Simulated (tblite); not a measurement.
Record of a relaxation.

Compound: C₆H₈N (doublet state).
Atom-mapped SMILES: `[CH3:1][C@H:2]([NH:3])[CH:4]=[C:5]1[CH:6]=[CH:7]1` (hydrogens: H8, H9, H10 on C1; H11 on C2; H12 on N3; H13 on C4; H14 on C6; H15 on C7)
Bond orders are those of one Lewis drawing.

Computed with GFN2-xTB (tblite), gas phase: L-BFGS steps from a force-field or distance-geometry start until the largest atomic force falls under 0.01 eV/Å. 9 of its 85 geometries are shown.

Step 0: E = -533.4270 eV, largest atomic force 1.914 eV/Å
```
atom  x, y, z in Å  |  force x, y, z in eV/Å
C1     -1.500    0.583    0.355   -0.349   0.729   0.172
C2     -1.121   -0.661   -0.426    0.341  -1.467   0.956
N3     -0.940   -1.797    0.488   -1.435   1.178  -0.465
C4      0.201   -0.400   -1.040    1.202   0.228   0.307
C5      1.240    0.091   -0.372   -0.250  -0.338  -0.250
C6      2.614    0.535   -0.363    1.000   0.400   0.226
C7      1.944    0.623    0.782   -0.325   0.147   0.821
H8     -2.590    0.700    0.325    0.389   0.310   0.344
H9     -0.969    1.421   -0.127   -0.711  -0.023   0.331
H10    -1.113    0.500    1.382   -0.378   0.130  -0.335
H11    -1.883   -0.875   -1.213    0.375  -0.076   0.436
H12    -1.698   -1.691    1.209    0.836  -0.368  -0.537
H13     0.332   -0.634   -2.059    0.154  -0.277  -0.926
H14     3.594    0.725   -0.815   -0.987  -0.264   0.174
H15     1.885    0.889    1.852    0.139  -0.309  -1.256
```

Step 10: E = -533.8067 eV, largest atomic force 0.364 eV/Å
```
atom  x, y, z in Å  |  force x, y, z in eV/Å
C1     -1.521    0.629    0.373   -0.042  -0.121  -0.047
C2     -1.078   -0.663   -0.366    0.039   0.306  -0.193
N3     -1.041   -1.830    0.399   -0.018   0.015  -0.076
C4      0.266   -0.442   -1.058    0.100  -0.002   0.037
C5      1.296    0.043   -0.404   -0.013   0.010   0.098
C6      2.650    0.550   -0.329    0.114   0.002   0.007
C7      1.929    0.605    0.780   -0.038  -0.026   0.047
H8     -2.604    0.734    0.380   -0.031  -0.072   0.033
H9     -1.096    1.513   -0.105   -0.063  -0.148   0.038
H10    -1.172    0.584    1.405    0.007   0.067  -0.093
H11    -1.793   -0.874   -1.190    0.013   0.142   0.038
H12    -1.633   -1.742    1.220    0.058  -0.036   0.156
H13     0.362   -0.692   -2.107   -0.062  -0.075   0.137
H14     3.571    0.728   -0.835   -0.073   0.007   0.054
H15     1.860    0.866    1.815    0.009  -0.069  -0.237
```

Step 21: E = -533.8777 eV, largest atomic force 0.292 eV/Å
```
atom  x, y, z in Å  |  force x, y, z in eV/Å
C1     -1.569    0.637    0.381   -0.011  -0.057  -0.075
C2     -1.132   -0.609   -0.402    0.148   0.044  -0.062
N3     -1.122   -1.833    0.282   -0.134   0.256  -0.041
C4      0.277   -0.464   -1.026   -0.054  -0.034   0.051
C5      1.318    0.007   -0.377    0.004   0.062   0.045
C6      2.684    0.517   -0.310   -0.221  -0.104  -0.034
C7      1.953    0.598    0.788   -0.115  -0.067  -0.112
H8     -2.656    0.638    0.459    0.030   0.045   0.078
H9     -1.258    1.535   -0.159   -0.028  -0.080   0.224
H10    -1.154    0.630    1.390    0.058   0.115  -0.154
H11    -1.803   -0.683   -1.276    0.046  -0.215   0.013
H12    -1.374   -1.710    1.267    0.178  -0.044  -0.147
H13     0.365   -0.839   -2.038    0.075   0.078   0.132
H14     3.596    0.725   -0.814    0.021  -0.069  -0.022
H15     1.871    0.859    1.812    0.004   0.070   0.105
```

Step 32: E = -533.9687 eV, largest atomic force 0.238 eV/Å
```
atom  x, y, z in Å  |  force x, y, z in eV/Å
C1     -1.611    0.655    0.355    0.026  -0.035   0.041
C2     -1.207   -0.559   -0.484   -0.064   0.034   0.033
N3     -1.183   -1.797    0.182    0.080   0.040  -0.221
C4      0.238   -0.463   -0.981   -0.059  -0.031  -0.015
C5      1.251    0.015   -0.289    0.040  -0.053  -0.139
C6      2.644    0.435   -0.256   -0.057  -0.028  -0.075
C7      1.920    0.624    0.836    0.063   0.034   0.031
H8     -2.667    0.585    0.611    0.014   0.040  -0.030
H9     -1.424    1.593   -0.168   -0.042  -0.112  -0.035
H10    -1.036    0.652    1.278    0.018   0.084   0.089
H11    -1.849   -0.653   -1.370    0.007   0.024   0.058
H12    -0.938   -1.668    1.159    0.045  -0.026   0.135
H13     0.415   -0.909   -1.946    0.006   0.020  -0.053
H14     3.553    0.558   -0.796   -0.002  -0.067   0.085
H15     1.889    0.939    1.848   -0.075   0.077   0.094
```

Step 42: E = -533.9976 eV, largest atomic force 0.083 eV/Å
```
atom  x, y, z in Å  |  force x, y, z in eV/Å
C1     -1.616    0.664    0.376    0.015   0.022   0.011
C2     -1.214   -0.540   -0.477   -0.021   0.045  -0.003
N3     -1.087   -1.804    0.127   -0.032   0.052   0.004
C4      0.214   -0.445   -0.999    0.004  -0.015  -0.021
C5      1.233    0.010   -0.296    0.040   0.018  -0.071
C6      2.632    0.385   -0.227    0.007  -0.024  -0.014
C7      1.881    0.637    0.835    0.054   0.036   0.000
H8     -2.662    0.588    0.667    0.019  -0.029  -0.017
H9     -1.472    1.577   -0.200   -0.049   0.007   0.016
H10    -1.011    0.729    1.278    0.027  -0.057   0.033
H11    -1.886   -0.619   -1.339   -0.020  -0.052   0.003
H12    -0.793   -1.718    1.098    0.003   0.019   0.007
H13     0.396   -0.901   -1.958   -0.030  -0.028  -0.042
H14     3.567    0.433   -0.732    0.013  -0.006   0.076
H15     1.814    1.013    1.827   -0.030   0.013   0.019
```

Step 52: E = -534.0082 eV, largest atomic force 0.058 eV/Å
```
atom  x, y, z in Å  |  force x, y, z in eV/Å
C1     -1.616    0.666    0.389   -0.006   0.009   0.007
C2     -1.213   -0.521   -0.484    0.001   0.023  -0.001
N3     -1.065   -1.785    0.118    0.022   0.009   0.002
C4      0.209   -0.438   -1.026    0.012  -0.015  -0.003
C5      1.239    0.020   -0.335    0.007   0.003   0.002
C6      2.644    0.360   -0.213   -0.014  -0.025  -0.004
C7      1.856    0.651    0.812    0.027   0.019  -0.004
H8     -2.653    0.554    0.699    0.009  -0.023   0.037
H9     -1.523    1.592   -0.174    0.024   0.006  -0.003
H10    -0.990    0.728    1.276   -0.010  -0.016  -0.002
H11    -1.905   -0.613   -1.329    0.010  -0.004  -0.017
H12    -0.732   -1.696    1.076   -0.017   0.019   0.003
H13     0.368   -0.923   -1.976    0.019  -0.002  -0.018
H14     3.615    0.369   -0.649   -0.057  -0.009   0.006
H15     1.760    1.046    1.795   -0.028   0.005  -0.004
```

Step 63: E = -534.0102 eV, largest atomic force 0.016 eV/Å
```
atom  x, y, z in Å  |  force x, y, z in eV/Å
C1     -1.612    0.663    0.393   -0.002   0.001   0.000
C2     -1.212   -0.515   -0.492    0.007  -0.001  -0.002
N3     -1.047   -1.776    0.113   -0.002  -0.002  -0.001
C4      0.208   -0.436   -1.037    0.004  -0.006   0.002
C5      1.235    0.022   -0.342   -0.004   0.002   0.015
C6      2.641    0.348   -0.205   -0.007   0.004  -0.002
C7      1.845    0.659    0.807    0.004   0.001  -0.005
H8     -2.643    0.539    0.719    0.000  -0.002   0.005
H9     -1.528    1.596   -0.159    0.003   0.006   0.000
H10    -0.977    0.717    1.275    0.002  -0.004  -0.006
H11    -1.907   -0.612   -1.334    0.002   0.007   0.006
H12    -0.726   -1.675    1.074   -0.008  -0.007  -0.010
H13     0.372   -0.927   -1.983   -0.002  -0.003   0.003
H14     3.612    0.340   -0.636    0.003   0.001   0.003
H15     1.733    1.065    1.784   -0.001   0.005  -0.010
```

Step 74: E = -534.0110 eV, largest atomic force 0.027 eV/Å
```
atom  x, y, z in Å  |  force x, y, z in eV/Å
C1     -1.603    0.661    0.402   -0.001  -0.008   0.001
C2     -1.214   -0.508   -0.499    0.007  -0.008   0.003
N3     -1.061   -1.780    0.089   -0.017  -0.015  -0.014
C4      0.211   -0.450   -1.031    0.004   0.022  -0.014
C5      1.236    0.015   -0.337   -0.015   0.018   0.008
C6      2.641    0.346   -0.200   -0.003  -0.005  -0.012
C7      1.839    0.680    0.800    0.015   0.004   0.006
H8     -2.628    0.527    0.743   -0.011   0.007   0.001
H9     -1.535    1.601   -0.143    0.007  -0.006  -0.001
H10    -0.955    0.710    1.274    0.006  -0.003   0.001
H11    -1.908   -0.585   -1.344    0.014   0.002   0.005
H12    -0.748   -1.696    1.054    0.002   0.002   0.013
H13     0.380   -0.956   -1.968   -0.006  -0.010  -0.005
H14     3.614    0.333   -0.627    0.004  -0.006   0.005
H15     1.724    1.110    1.766   -0.006   0.006   0.002
```

Step 84: E = -534.0115 eV, largest atomic force 0.009 eV/Å
```
atom  x, y, z in Å  |  force x, y, z in eV/Å
C1     -1.596    0.656    0.408    0.000  -0.002   0.000
C2     -1.214   -0.509   -0.501   -0.001  -0.001  -0.001
N3     -1.077   -1.787    0.077   -0.001   0.000   0.001
C4      0.213   -0.450   -1.029    0.001  -0.004   0.000
C5      1.235    0.022   -0.336   -0.002  -0.003   0.001
C6      2.640    0.350   -0.201    0.001  -0.005  -0.002
C7      1.838    0.697    0.795    0.002   0.009  -0.002
H8     -2.619    0.526    0.754   -0.003   0.004  -0.006
H9     -1.523    1.597   -0.134    0.002  -0.001   0.008
H10    -0.942    0.696    1.276   -0.004  -0.001   0.004
H11    -1.903   -0.573   -1.350   -0.002   0.003   0.000
H12    -0.776   -1.715    1.048    0.004   0.001  -0.001
H13     0.384   -0.967   -1.960    0.001  -0.002  -0.005
H14     3.616    0.326   -0.622    0.002   0.000  -0.002
H15     1.720    1.141    1.754   -0.001   0.002   0.005
```

**Question.** Summarise the path.

**Answer.** The energy falls by 0.5846 eV from step 0 to step 84; nine tenths of that is first reached at step 29. It rises by more than 0.2 meV at step 23. The largest force goes from 1.914 to 0.009 eV/Å. Among the bonds C2–N3 changes most, from 1.470 to 1.409 Å; the atoms move by 0.397 Å rms after alignment.

What follows is the cost of the whole relaxation. The run took 0.45 s of wall time on an Arm Neoverse V1 with one thread, shared host with 32 logical CPUs at a one-minute load of 14.
